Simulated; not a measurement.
The numbers below are computed, except where a source is named.
Rh, configuration [Kr] 4d8 5s0.75 6s0.25 (fractional occupations, a model configuration). Level of theory: scalar-relativistic Kohn-Sham, LDA (Slater exchange, Perdew-Wang correlation), spin-polarised, spherical densities, point nucleus; open shells are filled with parallel spins first (spin-orbit coupling, left out, can overturn this in heavy ions) (a radial shooting solver on a logarithmic mesh with Libxc functionals).

X-ray form factor f0, the Fourier transform of the density (f0(0) = 45):

| sin(theta)/lambda (1/angstrom) | f0 (electrons) |
|---|---|
| 0.05 | 43.919 |
| 0.1 | 41.775 |
| 0.15 | 38.981 |
| 0.2 | 36.045 |
| 0.25 | 33.237 |
| 0.3 | 30.673 |
| 0.4 | 26.405 |
| 0.5 | 23.209 |
| 0.6 | 20.816 |
| 0.8 | 17.300 |
| 1 | 14.411 |
| 1.25 | 11.280 |
| 1.5 | 8.887 |
| 2 | 6.263 |

Time and hardware: the run behind this needed 0.31 s of wall time on one thread of Arm Neoverse N1. The host was shared with other jobs.
